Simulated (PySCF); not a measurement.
Ionisation energy of Am(2+) by level of theory

Am(2+) [Rn] 5f7 (8S) → Am(3+) [Rn] 5f6 (7F), as a difference of total energies. Calculation: PySCF 2.14, in ANO-RCC-VTZP (9s8p6d4f2g1h, 120 functions); scalar relativity by spin-free X2C-1e. The calculations carry no spin-orbit coupling.

```csv
method,ionisation energy (eV)
UHF,21.176
PW91,23.982
MN15,23.232
```

The reference lies between the lowest fine-structure levels, while these numbers refer to the centres of the terms.

For comparison: 21.7 ± 0.4 eV (semi-empirical (NIST evaluation); NIST Atomic Spectra Database, ionization energies).
